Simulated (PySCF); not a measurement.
In(Cl)(OH)2(OH2) (ClH4InO3), SMILES O.[OH][In]([OH])[Cl] (of its parts, which are bonded in the computed structure), neutral, multiplicity 1. Atoms are numbered in the order given.

```xyz
9

In    -0.0629    -0.1836     0.0000
Cl     2.2221     0.3440     0.0000
O     -1.0467    -0.6192     1.6928
H     -0.4813    -0.8275     2.4437
O     -1.0467    -0.6192    -1.6928
H     -0.4813    -0.8275    -2.4437
O     -1.6012     1.5359     0.0000
H     -2.0864     1.2114    -0.7785
H     -2.0864     1.2114     0.7785
```
Charge 0, spin multiplicity 1.

Coordinates come from a PBE0-D3(BJ)/def2-SVP optimisation. The geometry has at least one imaginary mode, so it is a saddle point at that level. The structure was generated by enumeration; whether it is a known compound was not checked. The def2 effective core potentials stand for the cores of In; spin–orbit coupling is left out. The values are those of a single conformer.

Method: PBE0/def2-TZVP run with PySCF.

Isolated molecule, no solvent.

Computed frontier levels, gap, dipole moment and polarisability:
- highest occupied level = -8.59 eV
- lowest empty level = -1.76 eV
- orbital gap = 6.83 eV
- dipole moment = 1.41 D
- quadrupole, principal values (traceless, Buckingham form, about the centre of nuclear charge) = -12.98, 6.43, 6.54 D·Å
- mean static polarisability = 59.1 bohr³ (8.76 Å³)
- polarisability, principal values = 46.8, 58.6, 71.9 bohr³
